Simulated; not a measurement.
Results of a calculation; reference values are marked as such.
Cm V, configuration [Rn] 5f6.

Level of theory: scalar-relativistic Kohn-Sham, r2SCAN, spin-polarised, spherical densities, finite nucleus; open shells are filled with parallel spins first (spin-orbit coupling, left out, can overturn this in heavy ions); meta-GGA in the generalised Kohn-Sham scheme; Fermi nuclear charge, rms radius 5.8153 fm (a radial shooting solver on a logarithmic mesh with Libxc functionals).

Energy parts (hartree):
total: -31200.3886
kinetic: 37338.6187
electron-nucleus: -79421.6903
Hartree: 11391.6404
exchange-correlation: -508.9574

Orbitals (lengths in bohr, moments of r in powers of bohr):
| orbital | occ. | eigenvalue (hartree) | <r^2> | <r^4> |
|---|---|---|---|---|
| 1s up | 1 | -4736.402 | 0.0002317 | 1.558e-07 |
| 1s down | 1 | -4736.402 | 0.0002317 | 1.558e-07 |
| 2s up | 1 | -903.0807 | 0.003440 | 0.00002087 |
| 2s down | 1 | -903.0811 | 0.003440 | 0.00002087 |
| 2p up | 3 | -739.1640 | 0.003149 | 0.00001987 |
| 2p down | 3 | -739.1639 | 0.003149 | 0.00001987 |
| 3s up | 1 | -232.9741 | 0.02202 | 0.0007330 |
| 3s down | 1 | -232.9331 | 0.02202 | 0.0007328 |
| 3p up | 3 | -187.7836 | 0.02403 | 0.0009046 |
| 3p down | 3 | -187.7406 | 0.02403 | 0.0009044 |
| 3d up | 5 | -150.9374 | 0.02011 | 0.0007042 |
| 3d down | 5 | -150.9047 | 0.02011 | 0.0007040 |
| 4s up | 1 | -62.38177 | 0.1006 | 0.01445 |
| 4s down | 1 | -62.36296 | 0.1007 | 0.01447 |
| 4p up | 3 | -47.59316 | 0.1186 | 0.02047 |
| 4p down | 3 | -47.58139 | 0.1187 | 0.02047 |
| 4d up | 5 | -33.50443 | 0.1289 | 0.02547 |
| 4d down | 5 | -33.48943 | 0.1289 | 0.02544 |
| 4f up | 7 | -18.93294 | 0.1251 | 0.02749 |
| 4f down | 7 | -18.89948 | 0.1250 | 0.02737 |
| 5s up | 1 | -15.46105 | 0.4240 | 0.2510 |
| 5s down | 1 | -15.34546 | 0.4206 | 0.2470 |
| 5p up | 3 | -10.82734 | 0.5400 | 0.4143 |
| 5p down | 3 | -10.66618 | 0.5354 | 0.4079 |
| 5d up | 5 | -6.10622 | 0.7324 | 0.8031 |
| 5d down | 5 | -5.91010 | 0.7286 | 0.8006 |
| 5f up | 6 | -1.76328 | 1.523 | 4.249 |
| 5f down | 0 | -1.57095 | 1.614 | 4.953 |
| 6s up | 1 | -3.58686 | 1.941 | 5.314 |
| 6s down | 1 | -3.43381 | 2.010 | 5.738 |
| 6p up | 3 | -2.39241 | 2.813 | 11.33 |
| 6p down | 3 | -2.28955 | 2.929 | 12.32 |

The highest occupied level is 5f up at -47.981 eV. The electron density at the nucleus is 9.647e+06 e/bohr^3 (large components only). The density falls to 0.001 e/bohr^3 at r = 3.27 bohr. For comparison, the ionisation energy in NIST's Atomic Spectra Database is 51 eV (theoretical). In exact Kohn-Sham theory the highest level is minus the ionisation energy, but local and semilocal functionals leave it too shallow, through self-interaction and a potential that decays too fast; potentials with the right tail come closer. The spin density at the nucleus is -9.8 e/bohr^3 (1s 0.2, 2s -1.8, 3s -35.1, 4s 45.1, 5s -141.8, 6s 123.6).

Time and hardware: the calculation behind this took 0.32 s on one thread (processor not recorded).
